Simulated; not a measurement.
Values are calculated unless marked as measured or tabulated.
Kinetic energies: the exact non-interacting value of the Kohn-Sham orbitals and orbital-free approximations, in hartree. Species: Be2+ [He]; Be3+ 1s1; He [He]. Code: a radial shooting solver on a logarithmic mesh with Libxc functionals. Model: non-relativistic Kohn-Sham, r2SCAN, spin-polarised, spherical densities, point nucleus; meta-GGA in the generalised Kohn-Sham scheme. Every spin shell is full or empty, so the densities are truly spherical. Functionals are evaluated on that one density, not self-consistently.

functional	Be2+	Be3+	He
exact	13.6193	8.00016	2.87260
Thomas-Fermi	12.352	7.3357	2.5581
von Weizsacker	13.619	8.0002	2.8726
TF + vW/9	13.865	8.2246	2.8773
TF + vW/5	15.076	8.9357	3.1326
APBEK	13.790	8.1714	2.8659
Thakkar	13.840	8.1995	2.8767
Pearson	13.191	7.8176	2.7396
LKT	21.968	13.014	4.5732
PG1	20.952	12.428	4.3534
Ernzerhof	14.365	8.5396	2.9720

Time and hardware: 3 timed runs behind this needed 0.06 to 0.08 s of wall time each, on one thread (processor not recorded).
